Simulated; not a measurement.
A set of 12 reactions (group exchange), with CCSD(T)/CBS values in kJ/mol:

```csv
reaction,ΔE
`[SiH3]Cl` + `CN[SiH](O)O` → `O[SiH](O)[SiH2]Cl` + CH₃NH₂,90.5
`NCB(N)O` + `C[SiH2]N` → `C[SiH](N)CN` + `NBO`,9.0
`OC(O)[SeH]` + `[CH3][GeH2][Cl]` → `[CH3][GeH]([Cl])[SeH]` + `OCO`,-120.3
`[CH3][AlH][CH]=N` + `C=[N][GeH3]` → `C/C=[N]\[GeH3]` + `N=[CH][AlH2]`,30.7
`O[CH2][AlH][Cl]` + `CC(C)CCCl` → `Cl[CH2][AlH][Cl]` + `CC(C)CCO`,-28.5
`N=C(N)O[SiH3]` + `CBN` → `CB(N)[SiH3]` + `N=C(N)O`,97.8
`[BH2][AlH][BH]O` + `FCOC(F)F` → `O[BH][AlH][F]` + `BCOC(F)F`,-278.2
`F[SiH2]S[SiH2]Cl` + `N=CS` → `N=C[SiH2]F` + `SS[SiH2]Cl`,102.2
`C[CH](C)[SnH]([CH](C)C)[CH](C)C` + `Oc1ccccc1` → `CC(C)c1cccc(O)c1` + `C[CH](C)[SnH2][CH](C)C`,7.1
`[SiH3]Cl` + `[SH][GeH3]` → `[SiH3][GeH2][SH]` + HCl,73.0
`B[Se]C(C)O` + CH₄ → `B[Se]C` + `CCO`,24.3
`[CH3][AlH][CH]=N` + `[SiH3][SbH2]` → `[CH3][AlH][SiH2][SbH2]` + `C=N`,-38.6
```

Gas-phase electronic energies from the program, PBE0-D4/def2-TZVP geometries. CBS: MP2 limit from def2 TZ/QZ plus the TZ coupled-cluster correction, frozen cores. This one scheme is used for every species. DFT in def2-TZVPP. B3LYP here is the variant with VWN-RPA as its local correlation; programs differ in this. def2 core potentials past Kr. For Ge, Sb, Se, Sn outer-core shells are correlated without core-valence functions, which leaves a few kJ/mol of doubt a bond. Scalar relativity is left out up to krypton. One conformer a species, not always the lowest. Close contacts that the SMILES don't draw, and that count in the energies: Al···Cl 2.46 Å in `Cl[CH2][AlH][Cl]`.

Q: Give the mean, mean absolute and largest difference (level minus CCSD(T)/CBS, kJ/mol) for: r2SCAN-D4, PBE0-D4, ωB97X-V, ωB97M-V, B2PLYP, PBE, PBE0, B3LYP, MP2/def2-TZVPP, SCS-MP2/def2-TZVPP, CCSD(T)/def2-TZVPP, HF/def2-QZVPP, SCS-MP2/def2-QZVPP, HF/CBS(def2). (An estimate is asked.)

A: The calculation gave: 
```json
{"level": "r2SCAN-D4", "mean": "0.3", "mean absolute": "5.3", "largest": "10.5"}
{"level": "PBE0-D4", "mean": "-2.7", "mean absolute": "7.4", "largest": "17.5"}
{"level": "ωB97X-V", "mean": "0.6", "mean absolute": "4.5", "largest": "-11.1"}
{"level": "ωB97M-V", "mean": "1.1", "mean absolute": "3.0", "largest": "-9.4"}
{"level": "B2PLYP", "mean": "1.5", "mean absolute": "3.5", "largest": "12.2"}
{"level": "PBE", "mean": "-2.2", "mean absolute": "9.5", "largest": "23.2"}
{"level": "PBE0", "mean": "-2.0", "mean absolute": "7.4", "largest": "18.5"}
{"level": "B3LYP", "mean": "1.4", "mean absolute": "5.2", "largest": "16.1"}
{"level": "MP2/def2-TZVPP", "mean": "1.4", "mean absolute": "4.7", "largest": "11.9"}
{"level": "SCS-MP2/def2-TZVPP", "mean": "2.1", "mean absolute": "4.7", "largest": "11.6"}
{"level": "CCSD(T)/def2-TZVPP", "mean": "0.4", "mean absolute": "2.5", "largest": "8.0"}
{"level": "HF/def2-QZVPP", "mean": "4.4", "mean absolute": "13.3", "largest": "37.1"}
{"level": "SCS-MP2/def2-QZVPP", "mean": "2.0", "mean absolute": "4.9", "largest": "10.9"}
{"level": "HF/CBS(def2)", "mean": "4.5", "mean absolute": "13.3", "largest": "37.2"}
```

The largest T1 diagnostic in the set is 0.014, for `[BH2][AlH][BH]O` (customary mark 0.02).

CCSD(T)/CBS is a level of theory with its own doubt, and the functionals carry their triple-zeta basis error, so these figures describe this set and don't rank the functionals.

Wall times of runs on species here (2 to 32 atoms): PBE0-D4/def2-TZVPP single point (46 runs), 0.2 to 16 s each on 2 to 11 threads, plus one NVIDIA H100 GPU for 6 of the runs; CCSD(T)/def2-QZVPP single point (9 runs), 0.95 to 24 s each on 2 threads, plus one NVIDIA H100 GPU for 5 of the runs; B97M-V/def2-TZVPP single point (36 runs), 0.7 to 21 s each on 2 to 11 threads, plus one NVIDIA H100 GPU for 5 of the runs; wB97M-V/def2-TZVPP single point (46 runs), 0.8 to 21 s each on 2 to 11 threads, plus one NVIDIA H100 GPU for 6 of the runs; PBE0-D4/def2-TZVP relaxation (46 runs), 0.65 s to 4 min each on 2 to 11 threads, plus one NVIDIA H100 GPU for 8 of the runs; PBE0-D4/def2-TZVP vibrational analysis (32 runs), 1.5 s to 3.9 min each on 2 to 4 threads, plus one NVIDIA H100 GPU for one of the runs. They ran on various AMD EPYC, Arm Neoverse and Intel Xeon processors (where recorded). Some hosts and some GPUs were shared with other jobs. The program was a development build.
